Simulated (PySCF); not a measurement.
Run record: geometry optimisation, `FC(F)(F)SC(F)(F)F`.

Method: PBE0-D3(BJ)/def2-TZVP geometry optimisation, gas phase (PySCF 2.14.0). Start geometry: GFN2-xTB. A driver script takes a list of jobs; this job's settings line and coordinates (Å) are shown.

Command:
```bash
OMP_NUM_THREADS=2 python probes_run.py task.json out
```

Input:
```
{"job": {"xc": "PBE0", "basis": "def2-TZVP", "d3": "d3bj", "grid": 2, "shake": 0.01, "kind": "geom"}, "charge": 0, "multiplicity": 1}
F     -0.745880     0.937110     0.878150
C     -1.338310     0.327160    -0.145700
F     -2.449250     0.981280    -0.495740
F     -1.643730    -0.878010     0.261090
S     -0.211610     0.254960    -1.623650
C      1.311710    -0.300570    -0.731710
F      1.854060     0.661930     0.002250
F      1.077540    -1.325660     0.064540
F      2.203280    -0.675350    -1.611820
```

Output:
```
step   0  E = -1072.99070857  max force = 0.018034
step   1  E = -1072.99336606  max force = 0.003142
step   2  E = -1072.99364439  max force = 0.001801
step   3  E = -1072.99369096  max force = 0.001098
step   4  E = -1072.99371176  max force = 0.000501
step   5  E = -1072.99373823  max force = 0.001111
step   6  E = -1072.99375281  max force = 0.001167
step   7  E = -1072.99376617  max force = 0.000365
optimisation converged
```

Energies in Eh; «max force» is the largest Cartesian gradient component in Eh/bohr.

**Question.** How much energy does the optimisation release, in eV?

**Answer.** E(step 0) − E(last step) = 0.003058 Eh, which is 0.083 eV.

In short: final energy -1072.99377 Eh after 7 steps; dipole 0.64 D.

**Question.** Give the final coordinates.

**Answer.** 0.154 Å rms from the input after alignment:
```
atom  x, y, z in Å
F1    -0.9509    1.1675    0.7400
C2    -1.3316    0.3652   -0.2451
F3    -2.4186    0.8773   -0.8161
F4    -1.6501   -0.8066    0.2886
S5    -0.0960    0.2294   -1.5734
C6     1.3353   -0.3496   -0.6110
F7     1.7726    0.5460    0.2636
F8     1.0966   -1.4751    0.0491
F9     2.2991   -0.5729   -1.5003
```

The run took 6.7 min wall, 14 min CPU on an Intel Xeon at 2.50 GHz with 2 threads, shared host, and the process peaked at 1.4 GiB of memory.
Labels such as C1 count atoms from 1, the log's own numbers from 0.
